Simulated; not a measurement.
**Nudged elastic band run: Si$_{16}$F, charge -1**

The input (input.yaml):

```yaml
crystal:
  lattice:
    - [0.0, 5.43, 5.43]
    - [5.43, 0.0, 5.43]
    - [5.43, 5.43, 0.0]
  atoms:
    - { symbol: Si, position: [-0.01203025, 0.00257369, 0.00512151] }
    - { symbol: Si, position: [0.1134485, 0.12826204, 0.13026643] }
    - { symbol: Si, position: [-0.01035269, 0.00332364, 0.50422272] }
    - { symbol: Si, position: [0.11386131, 0.12843549, 0.62891462] }
    - { symbol: Si, position: [-0.01202054, 0.50456305, 0.00508717] }
    - { symbol: Si, position: [0.11082597, 0.62966421, 0.13006883] }
    - { symbol: Si, position: [-0.0120085, 0.50465103, 0.5029647] }
    - { symbol: Si, position: [0.11369515, 0.62933179, 0.62884392] }
    - { symbol: Si, position: [0.48969354, 0.00281601, 0.00494494] }
    - { symbol: Si, position: [0.61502218, 0.12524652, 0.13022] }
    - { symbol: Si, position: [0.49007327, 0.0026683, 0.50321604] }
    - { symbol: Si, position: [0.61575598, 0.12795776, 0.62860454] }
    - { symbol: Si, position: [0.48911723, 0.50354692, 0.00406317] }
    - { symbol: Si, position: [0.61499231, 0.62976229, 0.13026362] }
    - { symbol: Si, position: [0.48992394, 0.50431219, 0.50329063] }
    - { symbol: Si, position: [0.61508003, 0.62968519, 0.62575629] }
    - { symbol: F, position: [0.23771437, 0.25403686, 0.75419637] }
total_charge: -1
basis:
  ecutwfc: 420.0
kpoints:
  mp_grid: { grid: [2, 2, 2] }
hamiltonian:
  xc: pbe
  dispersion: d3bj
  pseudopotentials: { kind: paw, paw: { folder: soft_1 } }
scf:
  occupations: { method: fermi_dirac, width: 0.05 }
  lower_state_search: "off"
neb:
  images: 3
  f_tol: 0.05
  initial_path: linear
  max_iterations: 80
  spring: 10.0
  final_atoms:
    - { symbol: Si, position: [-0.00478632, -0.00503602, -0.00029804] }
    - { symbol: Si, position: [0.12040951, 0.1201126, 0.12227947] }
    - { symbol: Si, position: [-0.00500846, -0.00525072, 0.49521147] }
    - { symbol: Si, position: [0.12114067, 0.12088965, 0.62137984] }
    - { symbol: Si, position: [-0.00410245, 0.49630421, -0.00315012] }
    - { symbol: Si, position: [0.12082504, 0.62199534, 0.12247793] }
    - { symbol: Si, position: [-0.00479043, 0.49922837, 0.49544294] }
    - { symbol: Si, position: [0.12031289, 0.62183133, 0.62064412] }
    - { symbol: Si, position: [0.49661394, -0.00448948, -0.00311356] }
    - { symbol: Si, position: [0.62223892, 0.1205623, 0.12246939] }
    - { symbol: Si, position: [0.49947313, -0.00504076, 0.49544221] }
    - { symbol: Si, position: [0.62206755, 0.12004574, 0.62067375] }
    - { symbol: Si, position: [0.49720228, 0.49693859, -0.00252322] }
    - { symbol: Si, position: [0.62178218, 0.6214083, 0.12225704] }
    - { symbol: Si, position: [0.4964983, 0.49622512, 0.49640231] }
    - { symbol: Si, position: [0.62225713, 0.62200508, 0.62109214] }
    - { symbol: F, position: [0.37156522, 0.37135567, 0.87167244] }
  order_check: true
```

Run as:

```bash
$ dft run input.yaml --threads 1 --pin off --max-ram 3072MiB --backend cpu --events-out ev --progress --plain --runs-dir out
```

Output, in part (warnings, iteration lines):

```
NEB end point (image 0): max|allowed force component| = 1.082e-2 eV/Å (the criterion of neb.relax_end_points is 1.000e-2)
NEB end point (image 4): max|allowed force component| = 1.770e-2 eV/Å (the criterion of neb.relax_end_points is 1.000e-2)
NEB iter   1: max|band force component| = 4.775e-1 eV/Å  barrier→ = 0.8684 eV  barrier← = 0.8683 eV  CI = image 2  Δτ_max = 0.0393 Å  (56 SCF iters)
NEB iter   2: max|band force component| = 1.470e-1 eV/Å  barrier→ = 0.7471 eV  barrier← = 0.7469 eV  CI = image 2  Δτ_max = 0.0185 Å  (21 SCF iters)
NEB iter   3: max|band force component| = 1.543e-2 eV/Å  barrier→ = 0.7410 eV  barrier← = 0.7409 eV  CI = image 2  CI's point: of a kind that is not told: the force calls were inconclusive, a negative curvature could not be distinguished from the path's own, the only one lies far off the path, or fixed occupations may fill a level only in part  Δτ_max = 0.0000 Å  (247 SCF iters)
```

The forces met the threshold. By the program's own check the climbing image is of a kind that is not told: the force calls were inconclusive, a negative curvature could not be distinguished from the path's own, the only one lies far off the path, or fixed occupations may fill a level only in part (lowest curvatures found: -3.23 and 0.90 eV/Å²). Limits of this set-up: coarse k mesh, a small cell, in which the defect meets its images, charged cell in a uniform background, uncorrected.

Final band:

```
image  path coordinate (Å)  energy (eV)
    0                 0.00         0.00
    1                 0.58         0.33
    2                 1.16         0.74
    3                 1.74         0.33
    4                 2.31         0.00
```

Time of the run: 5.2 min on 1 thread of Arm Neoverse V1, on a shared host, peak memory 0.76 GiB.
